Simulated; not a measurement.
Input:

Input:
```yaml
crystal:
  periodic: [false, false, false]
  atoms:
    - {symbol: Lu, position_ang: [0.18190811, 0.11300637, 0.04188786]}
    - {symbol: F, position_ang: [-1.11846589, 0.59716403, -1.23764703]}
    - {symbol: F, position_ang: [-0.31658702, -1.48865873, 0.90719835]}
basis:
  gaussian:
    orbitals: def2-TZVP
hamiltonian:
  xc: {name: r2SCAN}
total_charge: 1
magnetization: {spin_polarized: true, initial_magnetization: 2}
```

### Question
What final total energy does it print?

### Answer
-1435.01816 Eh (r2SCAN/def2-TZVP). The basis has 158 functions.

This state (charge 1, triplet) is run at the relaxed geometry of the species with charge 1 and multiplicity 1, and is a spin state other than that species' own.
